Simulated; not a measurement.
Species: neutral curium. Configuration: [Rn] 5f7 6d1 7s2 (the NIST ground configuration). Calculated with a radial shooting solver on a logarithmic mesh with Libxc functionals: Dirac Kohn-Sham, PBE, spin-unpolarised, spherical densities, finite nucleus; open shells are shared between the two j in proportion to 2j + 1; Fermi nuclear charge, rms radius 5.8153 fm.

Normalised radial functions P(r) = r R(r) (large component), r in bohr:

| r | 6p3/2 | 7s1/2 |
|---|---|---|
| 0.001371 | 0.0025 | 0.0287 |
| 0.001888 | 0.0044 | 0.0337 |
| 0.0026 | 0.0078 | 0.0386 |
| 0.003581 | 0.0135 | 0.0422 |
| 0.004931 | 0.0230 | 0.0432 |
| 0.006791 | 0.0382 | 0.0395 |
| 0.009352 | 0.0609 | 0.0284 |
| 0.01288 | 0.0923 | 0.0082 |
| 0.01774 | 0.1291 | -0.0202 |
| 0.02442 | 0.1598 | -0.0497 |
| 0.03363 | 0.1601 | -0.0643 |
| 0.04632 | 0.0982 | -0.0440 |
| 0.06379 | -0.0380 | 0.0169 |
| 0.08714 | -0.1861 | 0.0798 |
| 0.12 | -0.2108 | 0.0735 |
| 0.1653 | -0.0004 | -0.0337 |
| 0.2276 | 0.2789 | -0.1239 |
| 0.3134 | 0.2308 | -0.0340 |
| 0.4316 | -0.2088 | 0.1492 |
| 0.5944 | -0.4667 | 0.1227 |
| 0.8186 | -0.0664 | -0.1421 |
| 1.127 | 0.6115 | -0.2728 |
| 1.552 | 0.8928 | -0.0427 |
| 2.138 | 0.6693 | 0.3453 |
| 2.944 | 0.3079 | 0.5716 |
| 4.054 | 0.0869 | 0.5266 |
| 5.583 | 0.0133 | 0.3118 |
| 7.689 | 0.0009 | 0.1176 |
| 10.59 | 0.0000 | 0.0255 |

6p3/2: eigenvalue -23.163 eV, 4 radial nodes at r = 0.0591, 0.165, 0.377, 0.845 bohr, <r> = 1.76 bohr, 90 % of the charge inside 2.55 bohr. 7s1/2: eigenvalue -4.526 eV, 6 radial nodes at r = 0.0142, 0.0592, 0.152, 0.332, 0.699, 1.61 bohr, <r> = 3.83 bohr, 90 % of the charge inside 5.65 bohr.

Cost: the calculation behind this took 0.29 s of wall time on one thread (processor not recorded).
